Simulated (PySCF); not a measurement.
TDDFT excited states: C2H9BSi

Compound: BMe2(SiH3), C2H9BSi.
InChI=1S/C2H9BSi/c1-3(2)4/h1-2,4H3

Computed with PySCF 2.14.0, density-fitted response routines, TDDFT B3LYP/def2-SVPD, vertical, gas phase, core orbitals frozen in the response. Geometry: PBE0-D3(BJ)/def2-SVP; no solvent, vibrations or thermal averaging.

What does the calculation give for the low-lying excited states?

```
state  E (eV)  ν̃ (cm⁻¹)       f  |μ| (D)  main configurations (H = HOMO, L = LUMO)
   S1    4.60      37060  0.0043     0.49                                 H→L (99%)
   S2    5.86      47300  0.0004     0.13                  H-1→L (89%), H-3→L (10%)
   S3    6.61      53320   0.045     1.33                               H→L+1 (97%)
   S4    6.64      53530  0.0071     0.53                  H-3→L (88%), H-1→L (10%)
   S5    6.86      55300   0.040     1.25                               H-2→L (92%)
   S6    7.40      59710   0.019     0.82                               H→L+2 (94%)
   S7    7.68      61910  0.0040     0.37                  H→L+5 (68%), H→L+4 (29%)
   S8    7.80      62910   0.028     0.97                  H→L+3 (78%), H→L+4 (18%)
   S9    7.98      64380   0.085     1.68                             H-1→L+1 (92%)
  S10    8.06      64980   0.221     2.69     H→L+6 (44%), H→L+4 (24%), H→L+5 (13%)
```

Triplets, Tamm–Dancoff:

| state | E (eV) | λ (nm) | main configurations (H = HOMO, L = LUMO) |
| --- | --- | --- | --- |
| T1 | 3.84 | 322.5 | H→L (99%) |
| T2 | 5.45 | 227.6 | H-1→L (83%), H-3→L (15%) |
| T3 | 6.24 | 198.7 | H-2→L (95%) |
| T4 | 6.41 | 193.4 | H-3→L (83%), H-1→L (15%) |

The lowest singlet comes at 270 nm (443 kJ/mol) in the ultraviolet; it is very weak; its leading configuration is HOMO→LUMO (99%). The strongest level in the table is S10 at 8.06 eV (154 nm, f = 0.221). It is the last of those listed, so stronger ones may follow. Löwdin shares by element: HOMO silicon 30%, boron 30%, carbon 19% (atoms not listed hold the other 22%); LUMO boron 44%, carbon 22%, silicon 15% (atoms not listed hold the other 18%). The listed states span 3.46 eV, and the widest gap between neighbours is 1.27 eV (S1 to S2). Weighted by f, the mean energy of these states is 7.69 eV. Of the 10 states listed, 6 reach f = 0.01 and 1 stays under 0.0005. The window holds the lowest 10 singlets.

Cost: the TDDFT B3LYP/def2-SVPD run behind this (13 atoms in its input) took 27 s of wall time on one thread of Arm Neoverse N1, with a peak memory of 0.69 GiB. The host was shared with other jobs.
